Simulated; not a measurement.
Species: Ba. Configuration: [Xe] 6s2.

Method: scalar-relativistic Kohn-Sham, r2SCAN, spin-polarised, spherical densities, finite nucleus; meta-GGA in the generalised Kohn-Sham scheme; Fermi nuclear charge, rms radius 4.8378 fm; computed with a radial shooting solver on a logarithmic mesh with Libxc functionals.

Energy parts (eV):
total: -221398.90
kinetic: 233718.24
electron-nucleus: -535657.72
Hartree: 85929.47
exchange-correlation: -5388.89

Orbitals (lengths in bohr, moments of r in powers of bohr; r(90%) holds 90 % of the orbital's charge):
| orbital | occ. | eigenvalue (eV) | r(90%) | <r> | <r^2> |
|---|---|---|---|---|---|
| 1s | 2 | -37320.55 | 0.0461 | 0.02558 | 0.0008888 |
| 2s | 2 | -5917.535 | 0.170 | 0.1097 | 0.01420 |
| 2p | 6 | -5303.187 | 0.157 | 0.09620 | 0.01130 |
| 3s | 2 | -1256.400 | 0.428 | 0.2914 | 0.09703 |
| 3p | 6 | -1058.254 | 0.434 | 0.2896 | 0.09721 |
| 3d | 10 | -770.8013 | 0.417 | 0.2666 | 0.08387 |
| 4s | 2 | -249.4364 | 0.968 | 0.6744 | 0.5129 |
| 4p | 6 | -185.1571 | 1.04 | 0.7157 | 0.5823 |
| 4d | 10 | -91.5151 | 1.21 | 0.8008 | 0.7451 |
| 5s | 2 | -34.8137 | 2.37 | 1.647 | 3.049 |
| 5p | 6 | -19.4629 | 2.81 | 1.919 | 4.181 |
| 6s | 2 | -3.2670 | 7.12 | 4.887 | 26.89 |

The highest occupied level is 6s at -3.267 eV. Summed over all electrons, <r^2> = 98.64 bohr^2, which gives a Langevin (diamagnetic) susceptibility term of -78.1 x 10^-6 cm^3/mol. The electron density at the nucleus is 3.342e+05 e/bohr^3 (large components only). The density falls to 0.001 e/bohr^3 at r = 5.56 bohr. For comparison, the ionisation energy in NIST's Atomic Spectra Database is 5.212 eV (measured). In exact Kohn-Sham theory the highest level is minus the ionisation energy, but local and semilocal functionals leave it too shallow, through self-interaction and a potential that decays too fast; potentials with the right tail come closer.

Timing: the calculation behind this took 0.24 s of wall time on one thread (processor not recorded).
